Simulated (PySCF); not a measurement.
**Ds¹⁰⁶⁺ (darmstadtium, charge +106): Hartree-Fock from Schrödinger to Dirac-Coulomb-Breit**

Occupied: 1s1/2, 2s1/2. Hartree-Fock calculated with PySCF 2.14 in an uncontracted even-tempered set (18 s from 42 bohr⁻², ratio 2.3; 16 p from 50 bohr⁻², ratio 2.3), Gaussian nucleus throughout. NR is non-relativistic, sf-X2C the spin-free one-electron X2C Hamiltonian, X2C adds the bare one-electron spin-orbit term, X2C-SNSO screens it by Boettger's factors, DC is four-component Dirac-Coulomb, and the Gaunt and Breit terms are added at first order (total energies over the DC spinors, levels after relaxing the spinors in that mean field). QED terms are absent. Levels marked empty are virtual spinors of this ion.

```csv
Hamiltonian,E (hartree)
NR,-14950.1928
sf-X2C,-18772.5799
X2C,-18772.5799
X2C-SNSO,-18772.5799
DC,-18792.1392
DC+Gaunt,-18762.7492
DC+Breit,-18763.4957
```

```csv
level (eV),NR,sf-X2C,X2C,X2C-SNSO,DC,DC+Gaunt,DC+Breit
1s1/2,-161554.3,-200086.2,-200086.2,-200086.2,-200538.3,-199842.9,-199852.7
2s1/2,-39524.6,-51714.2,-51714.2,-51714.2,-51787.9,-51691.3,-51701.3
2p1/2 (empty),-38895.9,-42658.0,-50944.8,-50707.8,-50827.0,-50657.9,-50674.3
2p3/2 (empty),-38895.9,-42658.0,-40305.8,-40343.2,-40356.1,-40285.8,-40303.5
3s1/2 (empty),-17239.1,-21279.2,-21279.2,-21279.2,-21299.0,-21273.3,-21277.4
```

**Question.** How large are the two-electron picture-change error of X2C and the Breit correction in the total energy?

**Answer.** X2C-1e lies 19.5593 hartree above Dirac-Coulomb; Gaunt adds 29.3900 and the full Breit term 28.6434 hartree.

| interval (eV) | X2C | X2C-SNSO | DC | DC+Gaunt | DC+Breit |
| --- | --- | --- | --- | --- | --- |
| 2p3/2 − 2p1/2 | 10640 | 10360 | 10470 | 10370 | 10370 |

Weight of the small component: 1s1/2 0.198, 2s1/2 0.0508, 2p1/2 0.0508, 2p3/2 0.0401, 3s1/2 0.0208.

Koopmans' value for the highest occupied level at DC+Breit: 51701.3 eV, against an ionisation energy of 51600 ± 600 eV (theoretical estimate listed by NIST; NIST Atomic Spectra Database, ionization energies); the former lacks relaxation, correlation, QED and recoil.

The whole ladder took 70 s of wall time on 1 thread of Neoverse-V2 (shared host), launched as `OMP_NUM_THREADS=1 python relrun3.py TASK.json OUT` (a driver that calls PySCF for each Hamiltonian).
